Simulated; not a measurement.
Input:
A basis named .json is the Basis Set Exchange file of that set.

Input:
```yaml
crystal:
  periodic: [false, false, false]
  atoms:
    - {symbol: Si, position_ang: [-0.08497619, -0.52288476, 0.02360404]}
    - {symbol: O, position_ang: [-0.03550231, 1.04350028, -0.04212334]}
    - {symbol: H, position_ang: [1.47368503, -1.02761551, 0.00653007]}
basis:
  gaussian:
    orbitals: aug-cc-pV_D+d_Z.json
total_charge: -1
magnetization: {spin_polarized: false}
correlation: {method: ccsd_t, electrons: outside_noble_gas}
output: {forces: true}
```

### Question
What final total energy does it print?

### Answer
-364.72229 Eh (CCSD(T)/aug-cc-pV(D+d)Z). The basis has 64 functions.
